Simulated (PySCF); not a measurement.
Order these species by their calculated properties.

All species are isolated and taken at one optimised geometry, non-relativistic unless stated. Electronic properties by PySCF.

The conformers computed, where there is a choice (atom-mapped SMILES and torsion angles):
- `[CH3:1][CH2:2][c:3]1[n:4][cH:5][n:6]([SiH:7]([CH3:8])[CH3:9])[n:10]1`: C1–C2–C3–N4 78°, C5–N6–Si7–C8 -116°
- `[CH2:1]=[CH:2][c:3]1[cH:4][cH:5][c:6]([C:7]([CH3:8])=[O:9])[p:10][cH:11]1`: C1–C2–C3–C4 -156°, C5–C6–C7–C8 -176°
- `[O:1]=[CH:2][C:3]1=[C:4]([F:5])[O:6][CH2:7][CH2:8]1`: O1–C2–C3–C4 179°
- `[CH3:1][SiH:2]([CH3:3])/[CH:4]=[CH:5]/[C:6](=[O:7])[O:8][CH:9]=[O:10]`: C1–Si2–C4–C5 -120°, C4–C5–C6–O7 0°, C5–C6–O8–C9 180°, C6–O8–C9–O10 0°
- `[CH2:1]=[CH:2][P:3]([C:4]#[C:5][CH3:6])[c:7]1[cH:8][cH:9][cH:10][o:11]1`: C1–C2–P3–C4 -28°, C2–P3–C7–C8 116°
- `[CH:1]#[C:2][PH:3][c:4]1[cH:5][cH:6][c:7]([O:8][CH3:9])[cH:10][cH:11]1`: C2–P3–C4–C5 56°, C6–C7–O8–C9 1°
- `[CH3:1][CH:2]([CH3:3])[O:4][SiH2:5][SiH2:6][NH2:7]`: C1–C2–O4–Si5 -57°, C2–O4–Si5–Si6 -169°, O4–Si5–Si6–N7 -175°, H–N7–Si6–Si5 176°, H–N7–Si6–Si5 -47°
- `[CH3:1][c:2]1[n:3][n:4][c:5]([Si:6]([CH3:7])([CH3:8])[CH3:9])[nH:10]1`: N4–C5–Si6–C7 61°

The conformers of `[SiH3]N([SiH3])P1CCCC1` aren't listed.

Question: Rank by HOMO energy, lowest first (PBE0/pcSseg-1 at GFN2-xTB geometries).
A. `C#CPc1ccc(OC)cc1`
B. `CC(=O)c1ccc(C=C)cp1`
C. `[SiH3]N([SiH3])P1CCCC1`
D. `C=CP(C#CC)c1ccco1`
E. `n1c(nn([SiH](C)C)c1)CC`
F. `C1CC(=C(O1)F)C=O`
G. `C[SiH](C)/C=C/C(=O)OC=O`

Answer: G (-7.90 eV), E (-7.36 eV), B (-7.23 eV), F (-7.10 eV), C (-6.52 eV), A (-6.30 eV), D (-6.17 eV).

Question: Rank by dipole moment, highest first (PBE0/pcSseg-1 at GFN2-xTB geometries).
A. `Cc1nnc([Si](C)(C)C)[nH]1`
B. `C[SiH](C)/C=C/C(=O)OC=O`
C. `CC1=Cc2ccccc2[P@H]1=O`
D. `CCc1ncn([SiH](C)C)n1`
E. `O=CC1=C(F)OCC1`
F. `CC(C)O[SiH2][SiH2]N`

Answer: A (5.36 D), B (4.51 D), C (4.14 D), E (3.41 D), D (2.77 D), F (1.07 D).

Question: By how much do the two ends of that ranking differ?

Answer: By 4.29 D, between `Cc1nnc([Si](C)(C)C)[nH]1` and `CC(C)O[SiH2][SiH2]N`.

Question: Rank by HOMO–LUMO gap, highest first (PBE0/pcSseg-1 at GFN2-xTB geometries).
A. `C=Cc1ccc(C(C)=O)pc1`
B. `[SiH3]N([SiH3])P1CCCC1`
C. `c1(nn([SiH](C)C)cn1)CC`
D. `CC1=Cc2ccccc2[P@H]1=O`
E. `C=CP(C#CC)C1=CC=CO1`
F. `C#CPc1ccc(OC)cc1`
G. `O=C(OC=O)/C=C/[SiH](C)C`

Answer: C (7.58 eV), B (6.61 eV), E (6.01 eV), F (5.83 eV), G (5.71 eV), D (5.02 eV), A (4.81 eV).

Question: Give the two extremes of that set in kcal/mol.

Answer: `C=Cc1ccc(C(C)=O)pc1`: 111 kcal/mol; `CCc1ncn([SiH](C)C)n1`: 175 kcal/mol.

Question: Rank by smallest rotational constant, lowest first (GFN2-xTB).
A. `C#CPC1=CC=C(OC)C=C1`
B. `C=CP(C#CC)c1ccco1`
C. `Cc1nnc([Si](C)(C)C)[nH]1`
D. `C[SiH](C)/C=C/C(=O)OC=O`

Answer: D (0.370 GHz), A (0.422 GHz), B (0.508 GHz), C (0.603 GHz).

Question: Give the two extremes of that set in cm⁻¹.

Answer: `C[SiH](C)/C=C/C(=O)OC=O`: 0.0123 cm⁻¹; `Cc1nnc([Si](C)(C)C)[nH]1`: 0.0201 cm⁻¹.

Run times: 10 timed runs behind this (PBE0/pcSseg-1 NMR shielding; inputs of 13 to 23 atoms) took 18 s to 2.7 min of wall time each (median 66 s), on one thread of various Arm Neoverse and Intel Xeon processors (where recorded). Some hosts were shared with other jobs.
